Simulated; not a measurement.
`[CH3][In]([F])[Cl]` + `C[CH](C)[GeH3]` → `[F][In]([Cl])[GeH3]` + `CC(C)C` at 298.15 K and 1 bar (formal exchange of groups at the In–C bond).

Isolated molecules relaxed with PBE0-D4/def2-TZVP; ΔE leaves out vibrations. CBS: MP2 limit from def2 TZ/QZ plus the TZ coupled-cluster correction, frozen cores. Elements past krypton have def2 core potentials. For Ge, In outer-core shells are correlated without core-valence functions, which leaves a few kJ/mol of doubt a bond. Scalar relativity is left out up to krypton.

```json
{"species": "`[CH3][In]([F])[Cl]`", "CCSD(T)/CBS energy (Eh)": "-789.33016", "H − E (kJ/mol)": "121.3", "S (J/(mol·K))": "366.9"}
{"species": "`C[CH](C)[GeH3]`", "CCSD(T)/CBS energy (Eh)": "-2196.28589", "H − E (kJ/mol)": "326.5", "S (J/(mol·K))": "339.6"}
{"species": "`[F][In]([Cl])[GeH3]`", "CCSD(T)/CBS energy (Eh)": "-2827.39267", "H − E (kJ/mol)": "91.0", "S (J/(mol·K))": "399.1"}
{"species": "`CC(C)C`", "CCSD(T)/CBS energy (Eh)": "-158.24397", "H − E (kJ/mol)": "362.7", "S (J/(mol·K))": "292.8"}
```

H − E and S are ideal-gas, rigid-rotor, harmonic terms from PBE0-D4/def2-TZVP, for one conformer and one mirror image of each species. 1 Eh = 2625.50 kJ/mol, R = 8.31446 J/(mol·K).

Question: By hand: ΔE, ΔH, ΔS and ΔG.

Answer: ΔE = (-2827.39267) + (-158.24397) − (-789.33016) − (-2196.28589) = -0.02059 Eh = -54.1 kJ/mol. Δ(H − E) = 91.0 + 362.7 − 121.3 − 326.5 = 5.9, so ΔH = -48.2 kJ/mol. ΔS = 399.1 + 292.8 − 366.9 − 339.6 = -14.6 J/(mol·K). ΔG = -48.2 − 298.15 × (-14.6)/1000 = -43.8 kJ/mol.

Question: By hand: the equilibrium constant, and the temperature at which ΔG would vanish if ΔH and ΔS stayed fixed.

Answer: log₁₀ K = −ΔG/(RT ln 10) = 7.7. ΔG = 0 at ΔH/ΔS = 3301 K, far beyond where these terms or the molecules hold.

The number of gas molecules stays the same, so ΔS is small and ΔH decides. A doubt of 5 kJ/mol in ΔE shifts log₁₀ K by 0.9 here. Other conformers and mirror images would add mixing entropy, several J/(mol·K) or more a flexible species. Modes under 60 cm⁻¹, often nearly free rotors, make the harmonic entropy too high. These are equilibria of isolated gas molecules and say nothing of rates. Largest T1 diagnostic: 0.014 (customary marks: 0.02 for closed shells, 0.045 for open ones).

Wall times of runs on species here (7 to 14 atoms): PBE0-D4/def2-TZVP relaxation (4 runs), 7 to 56 s each; PBE0-D4/def2-TZVP vibrational analysis (4 runs), 81 s to 12 min each. They ran on 2 to 4 threads of Arm Neoverse V1 or Intel Xeon 6975P-C (where recorded). Some hosts were shared with other jobs. The program was a development build.
